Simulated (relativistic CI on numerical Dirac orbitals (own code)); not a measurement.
**Sensitivity of the levels of Ra36+ to α and to the nuclear radius**

Computed by Dirac-Coulomb-Breit CI, KLI orbitals optimised for each configuration, derivatives by finite differences, unscaled Slater integrals, QED left out (own radial code, finite nucleus).

Configurations in the expansion (outside the closed core [Kr] 4d10): 4f6, 4f5 5s, 4f4 5s2. Levels of other configurations are missing.

With x = (α/α₀)² − 1 an excitation energy changes as ω = ω₀ + qx; K = 2q/ω₀ is the relative enhancement. Terms are leading LS components, so labels can repeat. The field-shift factor is F = δν/δ⟨r²⟩ for the transition from the lowest level.

Lowest level 4f6 5D_0.

```tsv
Level	ω₀ (cm⁻¹)	q (cm⁻¹)	F (GHz/fm²)
4f6 5D_1	49189.4	76730	5.99
4f6 7F_2	82236.4	112900	9.01
4f6 7F_3	102964.0	124600	10.2
4f6 5G_6	107351.6	76150	7.1
4f6 7F_4	117130.3	129300	10.8
4f6 7F_0	122926.3	144200	11.8
4f6 7F_5	123890.2	123200	10.5
4f6 7F_6	150560.5	147700	12.6
4f6 3F_2	155961.5	108500	10
4f6 7F_1	159393.3	163900	13.8
4f6 3G_3	165729.1	120400	11
4f6 3H_4	176718.1	129400	11.8
4f6 5L_7	176904.5	140900	12.7
```

At this charge energies of transitions that change n are usually good to better than 1 %, and those within a shell (Δn = 0) to a few per cent. Terms inside the open d or f shell come out 10 to 20 % too wide with unscaled integrals.

Which transition from the lowest level has the largest |K|?

4f6 5D_1 at 49189.4 cm⁻¹, K = 3.12.
